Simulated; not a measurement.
Reactions of `[AlH2][O][GaH][SiH3]`.

Gas-phase electronic energies from the program, PBE0-D4/def2-TZVP geometries. CBS: MP2 limit from def2 TZ/QZ plus the TZ coupled-cluster correction, frozen cores. This one scheme is used for every species, atoms too. For atomizations the MP2-based limit and the directly extrapolated one differ by several kJ/mol either way, and by 10 to 25 for some Ge, Se and Sn compounds, so smaller differences from it don't rank the levels. Functionals use def2-TZVPP. Open shells (•) are unrestricted, without spin–orbit coupling. Spin–orbit coupling would lower the free atoms: a little for Al, O, Si; clearly for Ga. Bonds to Ga are less sure, by a few kJ/mol each and by 10 to 20 or more in all where they break to atoms, as the def2 sets lack core-valence functions. Scalar relativity is left out up to krypton. One conformer a species, not always the lowest.

```tsv
reaction	CCSD(T)/CBS(def2) (kcal/mol)
`[AlH2][O][GaH][SiH3]` + H₂S → `[SiH3][GaH][SH]` + `[OH][AlH2]`	?
`[AlH2][O][GaH][SiH3]` + `N[SiH](O)[SiH3]` → `N[SiH]([SiH3])O[SiH3]` + `[AlH2][O][GaH2]`	-20.0
`[AlH2][O][GaH][SiH3]` + `[OH][Al]([OH])[O][SiH3]` → `[OH][Al]([O][SiH3])[O][SiH3]` + `[AlH2][O][GaH2]`	-20.7
`[AlH2][O][GaH][SiH3]` + `C=CN[SiH2]Cl` → `C=CN([SiH3])[SiH2]Cl` + `[AlH2][O][GaH2]`	-4.3
`[AlH2][O][GaH][SiH3]` → Al• + Ga• + 6 H• + O• + Si•	690.1
`[AlH2][O][GaH][SiH3]` + `OBS` → `[SiH3]OBS` + `[AlH2][O][GaH2]`	-15.1
`[AlH2][O][GaH][SiH3]` + H–F → `[F][GaH][SiH3]` + `[OH][AlH2]`	?
`[AlH2][O][GaH][SiH3]` + H₂ → `[SiH3][GaH2]` + `[OH][AlH2]`	16.5
`[AlH2][O][GaH][SiH3]` + `C=S` → `[AlH2][O][GaH][CH]=S` + SiH₄	?
```

(1) Fill in the missing values. (An estimate is asked.)

Largest T1 diagnostic: 0.018, for Al•.

Results:

(1) The calculation gave: `[AlH2][O][GaH][SiH3]` + H₂S → `[SiH3][GaH][SH]` + `[OH][AlH2]`: -6.2 kcal/mol; `[AlH2][O][GaH][SiH3]` + H–F → `[F][GaH][SiH3]` + `[OH][AlH2]`: -3.1 kcal/mol; `[AlH2][O][GaH][SiH3]` + `C=S` → `[AlH2][O][GaH][CH]=S` + SiH₄: +3.9 kcal/mol.

Wall-clock times of runs on species here (2 to 14 atoms): PBE0-D4/def2-TZVPP single point (20 runs), 0.05 to 4.4 s each on 2 to 8 threads, plus one NVIDIA H100 GPU for 2 of the runs; PBE0-D4/def2-TZVP vibrational analysis (17 runs), 0.15 s to 2.8 min each on 2 to 8 threads. They ran on various AMD EPYC, Arm Neoverse and Intel Xeon processors (where recorded). Some hosts and some GPUs were shared, and the program was a development build.
